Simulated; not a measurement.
Reactions of C2H7GaO2 (`C[O][GaH][O]C`).

Isolated molecules relaxed with PBE0-D4/def2-TZVP; ΔE leaves out vibrations. CCSD(T)/CBS is the MP2 limit (def2-TZVPP, def2-QZVPP) plus CCSD(T) − MP2 in def2-TZVPP, frozen cores. This one scheme is used for every species. Triplets are unrestricted, without spin–orbit coupling. For Ga, Se outer-core shells are correlated without core-valence functions, which leaves a few kJ/mol of doubt a bond. Scalar relativity is left out up to krypton. Each species was taken in one conformer, which may not be the lowest.

| reaction | CCSD/CBS(def2) (kcal/mol) | MP2/CBS(def2) (kcal/mol) |
| --- | --- | --- |
| `C[O][GaH][O]C` → `C[CH2][Ga]([OH])[OH]` | -36.3 | -39.8 |
| `C[O][GaH][O]C` → `[CH2]` (triplet) + `C[O][GaH][OH]` | 86.6 | 90.8 |
| `C[O][GaH][O]C` + `CC1C=C1F` → `CC1(C)C=C1F` + `C[O][GaH][OH]` | -17.2 | -19.6 |
| `C[O][GaH][O]C` → `C[O][GaH2]` + `C=O` | 40.0 | 42.6 |
| `C[O][GaH][O]C` + `C[Se][SiH2]O` → `CO[SiH2][Se]C` + `C[O][GaH][OH]` | -2.7 | -3.1 |
| `C[O][GaH][O]C` + H₂ → `C[O][GaH2]` + CH₃OH | 9.1 | 12.1 |

(1) Give the CCSD(T)/CBS values in the same order. (Best estimate.)

Largest T1 diagnostic: 0.015, for `C=O`.

Results:

(1) The calculation gave: -36.6, 89.2, -17.6, 40.1, -2.8, 10.3 kcal/mol.

Wall times of runs on species here: PBE0-D4/def2-TZVP vibrational analysis (9 runs), 0.15 s to 3.3 min each. They ran on 2 to 4 threads of various AMD EPYC and Arm Neoverse processors (where recorded), plus one NVIDIA H100 GPU for one of the runs. Some shared hosts and GPUs; development build.
